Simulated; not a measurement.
Fl, 114 electrons, occupied as [Rn] 5f14 6d10 7s2 7p1.5 7d0.5 (fractional occupations, a model configuration).

Calculated with a radial shooting solver on a logarithmic mesh with Libxc functionals: non-relativistic Kohn-Sham, r2SCAN, spin-unpolarised, spherical densities, point nucleus; meta-GGA in the generalised Kohn-Sham scheme; relativity is left out, which matters for an element this heavy.

Energy parts (hartree):
total: -42697.3671
kinetic: 42690.5699
electron-nucleus: -101130.0357
Hartree: 16359.9033
exchange-correlation: -617.8046

Orbitals (lengths in bohr, moments of r in powers of bohr):
orbital,occ.,eigenvalue (hartree),<r>,<r^2>
1s,2,-5766.954,0.01325,0.0002343
2s,2,-1046.774,0.05501,0.003542
2p,6,-1019.501,0.04629,0.002587
3s,2,-284.6012,0.1347,0.02067
3p,6,-270.6578,0.1272,0.01867
3d,10,-244.6094,0.1093,0.01387
4s,2,-81.65933,0.2769,0.08614
4p,6,-74.73028,0.2737,0.08476
4d,10,-61.71125,0.2647,0.08022
4f,14,-43.39899,0.2431,0.06779
5s,2,-20.75929,0.5389,0.3237
5p,6,-17.67045,0.5505,0.3391
5d,10,-12.04082,0.5778,0.3769
5f,14,-4.78351,0.6462,0.4817
6s,2,-3.70570,1.115,1.381
6p,6,-2.64728,1.199,1.604
6d,10,-0.94833,1.484,2.510
7s,2,-0.39232,2.870,9.260
7p,1.5,-0.19298,3.503,13.94
7d,0.5,-0.01434,13.89,223.9

The highest occupied level is 7d at -0.390 eV. The density falls to 0.001 e/bohr^3 at r = 4.92 bohr. The electron density at the nucleus is 1.077e+06 e/bohr^3.

The run behind this took 0.17 s (wall time) on one thread (processor not recorded).
